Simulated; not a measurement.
`[CH3][Ge]([NH2])([F])[F]` + `CCCC` → `[CH3][GeH]([F])[F]` + `CCCCN`  (formal exchange of groups at a Ge–N bond)

Calculated with an electronic-structure code (gas phase, PBE0-D4/def2-TZVP geometries, no zero-point term in ΔE). CBS: MP2 limit from def2 TZ/QZ plus the TZ coupled-cluster correction, frozen cores. Functionals use def2-TZVPP. B3LYP here is the variant with VWN-RPA as its local correlation; programs differ in this. For Ge outer-core shells are correlated without core-valence functions, which leaves a few kJ/mol of doubt a bond. Scalar relativity is left out up to krypton. Each species was taken in one conformer, which may not be the lowest.

Question: Is it downhill or uphill in electronic energy at CCSD(T)/CBS, and by how much? (Estimate.)

Answer: the program gave: Uphill: ΔE = +106.4 kJ/mol.

Question: What do these levels give: PBE-D4, r2SCAN-D4, ωB97X-V, ωB97M-V, B2PLYP, PBE, B3LYP, SCS-MP2/def2-TZVPP, HF/def2-QZVPP, MP2/def2-QZVPP, HF/CBS(def2), MP2/CBS(def2)? (Estimate.)

Answer: The calculation gave: PBE-D4 97.7, r2SCAN-D4 105.9, ωB97X-V 101.3, ωB97M-V 102.8, B2PLYP 107.0, PBE 98.9, B3LYP 103.9, SCS-MP2/def2-TZVPP 108.2, HF/def2-QZVPP 109.0, MP2/def2-QZVPP 110.3, HF/CBS(def2) 108.9, MP2/CBS(def2) 110.5 kJ/mol.

Largest T1 diagnostic among the species: 0.012.

Wall times of runs on species here (8 to 16 atoms): PBE-D4/def2-TZVPP single point (4 runs), 1.8 to 3.2 s each; PBE0-D4/def2-TZVP vibrational analysis (3 runs), 97 s to 3.1 min each. They ran on 2 to 4 threads of Arm Neoverse V1 or Intel Xeon 6975P-C (where recorded). Some hosts were shared with other jobs. The program was a development build.
